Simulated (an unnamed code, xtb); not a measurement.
**Relative energy of two isomers of C2H8ClNSi2**

We compare a, `C=N[Si@H](C)[SiH2]Cl`, a singlet, with b, `N[Si@H]1C[Si@@H](Cl)C1`, a singlet. Both are isolated molecules in the gas phase, relaxed with r2SCAN-D4/def2-SVP, each in the lowest conformer that the search found.

**Question.** Estimate which is lower in electronic energy at CCSD(T)/def2-SVP + ΔMP2/def2-TZVPP, and by roughly how much.

**Answer.** The CCSD(T)/def2-SVP + ΔMP2/def2-TZVPP calculation puts structure b lower, by 35.2 kcal/mol.

How the difference moves with the method:

```
                             level            geometry  E(b) − E(a) (kcal/mol)  departure from the last row (kcal/mol)  job, with rough time for the two
                r2SCAN-D4/def2-SVP  r2SCAN-D4/def2-SVP                     −34.2                                    +1.0                optimisation, 63 s
                       HF/def2-SVP  r2SCAN-D4/def2-SVP                     −26.1                                    +9.1           part of the CCSD(T) run
                      MP2/def2-SVP  r2SCAN-D4/def2-SVP                     −33.5                                    +1.8           part of the CCSD(T) run
                  CCSD(T)/def2-SVP  r2SCAN-D4/def2-SVP                     −27.8                                    +7.4                      single point
CCSD(T)/def2-SVP + ΔMP2/def2-TZVPP  r2SCAN-D4/def2-SVP                     −35.2                                                        single point, 33 s
```

As drawn, b has 3 C–Si, 2 N–H in place of 1 C=N, 1 Si–Si, 1 C–H, 1 Si–H. Structure a has no ring, b a 4-membered ring.

None of the levels shown reverses the order. The largest departure from CCSD(T)/def2-SVP + ΔMP2/def2-TZVPP is that of HF/def2-SVP, 9.1 kcal/mol. Levels run at GFN2-xTB geometries aren't shown. The last row adds to CCSD(T) the change of the MP2 difference between the two basis sets, here −7.4 kcal/mol, a large step that makes the value less sure.

With thermal terms from frequencies at re-optimised GFN2-xTB minima (ideal gas, soft modes damped towards free rotors, one conformer each, 298.15 K, 1 atm): on the last row, ΔE + ΔZPE = −32.3, ΔH = −33.1, ΔG = −30.7 kcal/mol.

The correlated steps freeze 18 core orbitals. Programs: unnamed code, xtb 6.7.1; the last row on 4 threads of Arm Neoverse V2 on a shared host.

Wall time of the runs with 14 atoms in the input: unnamed code (10 runs), 0.14 to 34 s each. They ran on 4 threads of Arm Neoverse V2. The machines were shared with other jobs. The unnamed code was a development build.
